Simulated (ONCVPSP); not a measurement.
**Cutoff test, strontium, ONCV**

- Element: Sr (Z = 38)
- Generator: ONCVPSP 4.0.1
- Type: optimised norm-conserving Vanderbilt (ONCV)
- Functional: PBEsol
- Relativity: scalar-relativistic
- Frozen core: [Ar] 3d10
- Valence charge: 10
- Reference configuration: 4s2 4p6 5s1 5p1
- Partial waves: 4s+5s: rc 2.25 bohr, ncon 4, nbas 8, qcut 5.4 1/bohr, 2 projectors; 4p+5p: rc 2.95 bohr, ncon 5, nbas 10, qcut 5.7 1/bohr, 2 projectors; d scattering state at 0.14 Ha: rc 2.25 bohr, ncon 3, nbas 7, qcut 3.7 1/bohr, local
- Local potential: the d channel
- Core correction: none

In the d channel the program set the typed energies aside and used 0.050 Ha.

**Question.** For each optimised wave give the share of its norm inside rc, the residual kinetic energy above qcut (Ha) and the cutoffs (Ha) for errors of 10, 1, 0.1 and 0.01 mHa per electron.

**Answer.**

| wave | norm inside rc | residual KE | 10 mHa | 1 mHa | 0.1 mHa | 0.01 mHa |
| --- | --- | --- | --- | --- | --- | --- |
| 4s | 0.954 | 1.9e-06 | 5.7 | 9.3 | 11.5 | 13.5 |
| 5s | 0.061 | 2.9e-06 | 2.5 | 8.2 | 11.0 | 13.5 |
| 4p | 0.975 | 2.1e-09 | 6.1 | 8.3 | 10.2 | 11.8 |
| 5p | 0.059 | 1.4e-08 | 3.7 | 6.1 | 8.3 | 10.5 |
| d projector 1 | 0.089 | 9.6e-04 | 4.5 | 7.0 | 29.5 | 49.1 |

The occupied waves need 9.3 Ha and 11 Ha for 1 and 0.1 mHa. Note: ghosts flagged at negative energy: p at -76.8 eV; GHOST(+) flagged for s at 443.2 eV. A true bound ghost makes a file unfit for plane-wave use.

The ONCVPSP run behind this took 4.9 s of wall time on one thread (processor not recorded).
